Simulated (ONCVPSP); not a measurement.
## How hard is this Cu (Z = 29) ONCV potential?

| Item | Value |
| --- | --- |
| Element | copper |
| Generator | ONCVPSP 4.0.1 |
| Type | optimised norm-conserving Vanderbilt (ONCV) |
| Functional | LDA (Perdew-Wang 92) |
| Relativity | scalar-relativistic |
| Frozen core | [Ne] |
| Valence charge | 19 |
| Reference configuration | 3s2 3p6 3d10 4s1 |
| Partial waves | 3s+4s: rc 1.15 bohr, ncon 4, nbas 7, qcut 7.9 1/bohr, 2 projectors; 3p: rc 0.70 bohr, ncon 3, nbas 8, qcut 12.9 1/bohr, 1 projector; 3d: rc 1.20 bohr, ncon 3, nbas 8, qcut 12.9 1/bohr, 2 projectors, debl 1.3 Ha |
| Local potential | polynomial inside 0.45 bohr (lpopt 4, dvloc0 4 Ha) |
| Core correction | none |

Problem. For each optimised wave give the share of its norm inside rc, the residual kinetic energy above qcut (Ha) and the cutoffs (Ha) for errors of 10, 1, 0.1 and 0.01 mHa per electron.

Solution.

```json
{"wave": "3s", "norm inside rc": "0.932", "residual KE": "5.7e-04", "10 mHa": "12.1", "1 mHa": "28.3", "0.1 mHa": "83.7", "0.01 mHa": "104.1"}
{"wave": "4s", "norm inside rc": "0.028", "residual KE": "2.1e-04", "10 mHa": "8.7", "1 mHa": "22.1", "0.1 mHa": "36.1", "0.01 mHa": "106.4"}
{"wave": "3p", "norm inside rc": "0.487", "residual KE": "2.9e-04", "10 mHa": "33.5", "1 mHa": "68.6", "0.1 mHa": "198.4", "0.01 mHa": "577.8"}
{"wave": "3d", "norm inside rc": "0.704", "residual KE": "1.2e-05", "10 mHa": "55.5", "1 mHa": "65.6", "0.1 mHa": "73.7", "0.01 mHa": "123.5"}
{"wave": "d projector 2", "norm inside rc": "0.111", "residual KE": "2.4e-06", "10 mHa": "51.9", "1 mHa": "63.4", "0.1 mHa": "72.3", "0.01 mHa": "79.2"}
```

The occupied waves need 69 Ha and 198 Ha for 1 and 0.1 mHa. 1 of 4 tests not solved or not reliable.

Run time: the ONCVPSP run behind this took 2.2 s (wall time) on one thread (processor not recorded).
